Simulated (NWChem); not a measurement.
System: GaNH4F2; SMILES of its parts N.[F][GaH][F]

```xyz
8

Ga    -0.2910    -0.0280     0.2906
H     -0.5730    -0.3293     1.7995
F     -0.6440     1.5812    -0.3809
F     -0.5124    -1.3015    -0.9317
N      1.7969     0.1388    -0.0818
H      2.4351     0.0175     0.7029
H      1.9284     1.0673    -0.4844
H      2.0027    -0.5600    -0.7965
```
Atoms are numbered in this order, from 1.

The geometry was optimised at B3LYP/6-31G* (spherical d).

Problem. Give the principal values of the shielding tensors (ppm) of Ga1, F3, N5 from KT2/pcSseg-1, GIAO (NWChem), with their diamagnetic and paramagnetic parts as GIAO splits them.

Solution. 
| atom | σ11 | σ22 | σ33 | isotropic | diamagnetic | paramagnetic |
|---|---|---|---|---|---|---|
| Ga1 | 1364.6 | 1601.9 | 1730.5 | 1565.7 | 2644.7 | -1079.0 |
| F3 | 251.9 | 326.3 | 401.3 | 326.5 | 478.7 | -152.2 |
| N5 | 216.3 | 227.5 | 231.4 | 225.1 | 316.6 | -91.5 |
